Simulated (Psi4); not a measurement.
Input for Psi4:
```
memory 2 GB

molecule {
0 1
  O     1.36431422   -0.14953623   -0.37776966
  S     0.20253837   -0.00630885    0.40783444
  F    -0.66691673    1.26541662   -0.23549748
  F    -1.46008202   -1.67876526   -0.43453661
}

set basis 3-21g
set reference uhf
set stability_analysis follow
set scf_type pk

energy('scf')
print_variables()
```

Problem. What does this run give for the <S^2>, number of basis functions, total energy, dipole moment?

Solution. 
```json
{
  "<S^2>": "0.963",
  "number_of_basis_functions": "40",
  "total_energy": "-667.6165 Eh",
  "dipole_moment": "2.13 D"
}
```
